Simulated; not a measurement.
Results of a calculation; reference values are marked as such.
Ac I, configuration [Rn] 5f2 7s1 (not the ground configuration).

Code: a radial shooting solver on a logarithmic mesh with Libxc functionals. Model: scalar-relativistic Kohn-Sham, PBEsol, spin-polarised, spherical densities, point nucleus; open shells are filled with parallel spins first (spin-orbit coupling, left out, can overturn this in heavy ions).

Energy parts (eV):
total: -699256.32
kinetic: 812440.20
electron-nucleus: -1762087.87
Hartree: 262324.73
exchange-correlation: -11933.38

Orbitals (lengths in bohr, moments of r in powers of bohr):
| orbital | occ. | eigenvalue (eV) | <r> |
|---|---|---|---|
| 1s up | 1 | -107088.2 | 0.01432 |
| 1s down | 1 | -107088.1 | 0.01432 |
| 2s up | 1 | -19768.10 | 0.06017 |
| 2s down | 1 | -19768.10 | 0.06017 |
| 2p up | 3 | -16593.77 | 0.05563 |
| 2p down | 3 | -16593.77 | 0.05563 |
| 3s up | 1 | -4927.862 | 0.1552 |
| 3s down | 1 | -4927.813 | 0.1552 |
| 3p up | 3 | -4039.390 | 0.1588 |
| 3p down | 3 | -4039.339 | 0.1588 |
| 3d up | 5 | -3230.937 | 0.1442 |
| 3d down | 5 | -3230.898 | 0.1442 |
| 4s up | 1 | -1222.643 | 0.3377 |
| 4s down | 1 | -1222.605 | 0.3377 |
| 4p up | 3 | -932.1797 | 0.3626 |
| 4p down | 3 | -932.1461 | 0.3626 |
| 4d up | 5 | -627.1590 | 0.3774 |
| 4d down | 5 | -627.1232 | 0.3774 |
| 4f up | 7 | -298.8992 | 0.3788 |
| 4f down | 7 | -298.8470 | 0.3788 |
| 5s up | 1 | -260.9338 | 0.7141 |
| 5s down | 1 | -260.7579 | 0.7139 |
| 5p up | 3 | -173.3324 | 0.8056 |
| 5p down | 3 | -173.0813 | 0.8051 |
| 5d up | 5 | -78.6062 | 0.9645 |
| 5d down | 5 | -78.2414 | 0.9634 |
| 6s up | 1 | -40.3488 | 1.616 |
| 6s down | 1 | -39.7805 | 1.615 |
| 6p up | 3 | -20.4520 | 2.017 |
| 6p down | 3 | -19.8177 | 2.006 |
| 7s up | 1 | -5.3621 | 4.268 |
| 5f up | 2 | -0.2598 | 6.310 |

The highest occupied level is 5f up at -0.260 eV. The density falls to 0.001 e/bohr^3 at r = 5.07 bohr. Summed over all electrons, <r^2> = 240.8 bohr^2, which gives a Langevin (diamagnetic) susceptibility term of -191 x 10^-6 cm^3/mol. Spin moment in Bohr magnetons: 3.

Empty levels of this run are not shown, since the potential may be unsettled where no density lies.

Time and hardware: the run behind this took 1.3 s of wall time on one thread (processor not recorded).
